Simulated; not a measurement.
Born–Oppenheimer molecular dynamics of BF₂H₃O (7 atoms, charge 0, multiplicity 1). It starts at the highest image of a converged band. Of that band: The profile has 2 maxima (images 2, 7) with wells between them (image 4): this band takes more than one step, which may be the mechanism or a detour left from its start path. Neighbouring images differ by up to 1.2 eV, so the band resolves the path poorly. A vibrational analysis at the climbing image gives one clearly imaginary mode, 974i cm⁻¹: a first-order saddle point.

Theory: RKS PBE-D4/def2-SVP.

```
ensemble                      : NVE (velocity Verlet)
time step                     : 0.5 fs
steps asked                   : 200
starting velocities drawn for : 100 K
seed                          : 9122
```

First frame:

```xyz
7
Properties=species:S:1:pos:R:3
B 0.096 0.221 0.028
F -0.013 -0.023 1.673
O 1.325 -0.130 -0.456
H 1.273 -0.905 -1.043
F -1.060 -0.208 -0.515
H 0.071 1.553 0.300
H 0.026 1.067 1.243
```

(1) What does the run give?

(2) What happens to the structure?

(3) How do temperature and energy run in time?

## Answers

(1) All steps were run.

```json
{"steps done": "200", "time covered": "100 fs", "mean temperature over the second half": "784 K", "spread of the potential energy over the second half": "5.9 meV per atom", "mean potential energy of the second half above the start": "-63.1 meV per atom"}
```

The conserved energy stayed within 0.05 meV per atom of its start (net change 0.0069 meV per atom), so the integration is sound. The kinetic energy rose, since the run started high on the potential surface and went downhill. It ends in pieces (BFH2O + FH), so much of that is their flight and rotation, not heat. A run of 0.1 ps of so small a system gives no equilibrium averages. The orbitals stay closed-shell, which can raise the energy where a bond breaks towards radicals; this wasn't checked here.

(2) Between its relaxed ends the band would form B1–H6, F2–H7 and break B1–F2, H6–H7. These pairs go: B1–H6 1.36 → 1.22 Å, F2–H7 1.17 → 0.92 Å, B1–F2 1.67 → 3.60 Å, H6–H7 1.06 → 5.25 Å. In the last frame they stand as after the step (other bonds may differ from the relaxed reactants and products). It ends as BFH2O + FH. Pairs count as bonded within 1.25 times the sum of covalent radii (0.12 Å more for H–H). The details hang on the random start.

(3) 
```json
{"time (fs)": "0", "T (K)": "100", "potential energy less start (eV)": "0.000", "conserved less start (meV/atom)": "0.00"}
{"time (fs)": "5", "T (K)": "52", "potential energy less start (eV)": "0.031", "conserved less start (meV/atom)": "0.02"}
{"time (fs)": "10", "T (K)": "51", "potential energy less start (eV)": "0.032", "conserved less start (meV/atom)": "0.02"}
{"time (fs)": "15", "T (K)": "51", "potential energy less start (eV)": "0.032", "conserved less start (meV/atom)": "0.02"}
{"time (fs)": "20", "T (K)": "45", "potential energy less start (eV)": "0.036", "conserved less start (meV/atom)": "0.03"}
{"time (fs)": "25", "T (K)": "101", "potential energy less start (eV)": "-0.001", "conserved less start (meV/atom)": "0.03"}
{"time (fs)": "30", "T (K)": "240", "potential energy less start (eV)": "-0.091", "conserved less start (meV/atom)": "0.01"}
{"time (fs)": "35", "T (K)": "491", "potential energy less start (eV)": "-0.253", "conserved less start (meV/atom)": "-0.03"}
{"time (fs)": "40", "T (K)": "671", "potential energy less start (eV)": "-0.369", "conserved less start (meV/atom)": "-0.04"}
{"time (fs)": "45", "T (K)": "783", "potential energy less start (eV)": "-0.441", "conserved less start (meV/atom)": "-0.01"}
{"time (fs)": "50", "T (K)": "868", "potential energy less start (eV)": "-0.496", "conserved less start (meV/atom)": "0.02"}
{"time (fs)": "55", "T (K)": "858", "potential energy less start (eV)": "-0.489", "conserved less start (meV/atom)": "0.05"}
{"time (fs)": "60", "T (K)": "857", "potential energy less start (eV)": "-0.489", "conserved less start (meV/atom)": "0.01"}
{"time (fs)": "65", "T (K)": "801", "potential energy less start (eV)": "-0.453", "conserved less start (meV/atom)": "-0.01"}
{"time (fs)": "70", "T (K)": "790", "potential energy less start (eV)": "-0.446", "conserved less start (meV/atom)": "-0.02"}
{"time (fs)": "75", "T (K)": "782", "potential energy less start (eV)": "-0.441", "conserved less start (meV/atom)": "0.00"}
{"time (fs)": "80", "T (K)": "795", "potential energy less start (eV)": "-0.449", "conserved less start (meV/atom)": "0.03"}
{"time (fs)": "85", "T (K)": "769", "potential energy less start (eV)": "-0.432", "conserved less start (meV/atom)": "0.02"}
{"time (fs)": "90", "T (K)": "707", "potential energy less start (eV)": "-0.392", "conserved less start (meV/atom)": "0.00"}
{"time (fs)": "95", "T (K)": "713", "potential energy less start (eV)": "-0.396", "conserved less start (meV/atom)": "-0.03"}
{"time (fs)": "100", "T (K)": "662", "potential energy less start (eV)": "-0.363", "conserved less start (meV/atom)": "0.01"}
```

Run time: 5.1 min on 1 thread of Arm Neoverse V1 (shared host), peak memory 0.11 GiB.
